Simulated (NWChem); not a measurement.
|  | SMILES | formula | geometry optimised at |
|---|---|---|---|
| A | S(O)(=O)(C=C)=O | C2H4O3S | PBE-D3(BJ)/def2-SVP |
| B | FCC | C2H5F | B3LYP/6-31G* (spherical d) |
| C | N[SiH](N)CF | CH7FN2Si | PBE0/def2-SVP |
| D | O[SiH2]C(=C)F | C2H5FOSi | B3LYP/6-31G* (spherical d) |

Problem. Rank by dipole moment, lowest first, as NWChem gives it at Hartree-Fock/6-31+G*. Flexible species stand in one conformer each, which need not be the lowest.

Solution. D (0.74 D), C (1.49 D), B (2.28 D), A (4.29 D)
